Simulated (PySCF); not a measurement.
Molecule: `CN1CCN[Si@H]1O`, C3H10N2OSi.

Cartesian coordinates in Å; atom numbers follow the order of the lines, from 1:
```xyz
17

C    -1.704   -1.162    0.408
N    -0.564   -0.370    0.059
C     0.651   -1.103   -0.195
C     1.810   -0.097   -0.296
N     1.227    1.220   -0.430
Si   -0.309    1.300    0.344
O    -1.368    2.311   -0.354
H    -1.548   -1.721    1.341
H    -2.562   -0.506    0.536
H    -1.924   -1.885   -0.386
H     0.543   -1.671   -1.130
H     0.846   -1.827    0.610
H     2.439   -0.168    0.603
H     2.441   -0.314   -1.164
H     1.904    1.962   -0.384
H    -0.390    1.764    1.727
H    -1.498    2.280   -1.299
```

Frames of a GFN2-xTB Langevin trajectory at 300 K; GIAO PBE0/pcSseg-1 shieldings in PySCF 2.14, gas phase, non-relativistic; equivalent atoms averaged within each frame.

Referencing at the same level of theory: ¹³C (σ = 186.93 ppm), ²⁹Si (σ = 349.16 ppm), ¹H (σ = 31.72 ppm) against TMS; ¹⁵N (σ = 267.73 ppm) against NH3; ¹⁷O (σ = 336.08 ppm) vs H2O. The references are static minima.

**Question.** How do the shifts (ppm) fluctuate along the trajectory?

**Answer.** 
```
         time (fs)    C3    C4    C1    N2    N5    Si6    O7   H13   H16   H11
               250  55.0  45.4  39.3  52.9  45.9  -47.2  52.0  5.19  4.62  4.11
               425  49.5  44.1  30.3  23.2  35.0  -30.4  62.1  4.14  4.48  2.08
               625  52.4  47.5  37.9  43.2  50.7  -35.0  71.3  2.67  5.03  2.95
               800  56.3  44.8  42.5  45.7  43.7  -28.8  58.9  3.66  5.00  3.96
              1000  55.2  45.2  38.6  55.6  36.1  -32.1  74.0  3.03  4.28  2.77
    mean of frames  53.7  45.4  37.7  44.1  42.3  -34.7  63.7  3.74  4.68  3.17
standard deviation   2.7   1.3   4.5  12.7   6.7    7.4   9.0  0.99  0.33  0.85
```

5 frames give an uncertainty of the mean of about the standard deviation over 2.2 at best, since frames this close in time may not be independent; classical motion lacks zero-point vibration, and the reference would need the same averaging.

Time and hardware: 5 timed runs behind this (PBE0/pcSseg-1 NMR shielding; inputs of 17 atoms) took 34 to 35 s of wall time each (median 34 s), on one thread of Arm Neoverse N1. The hosts were shared with other jobs.
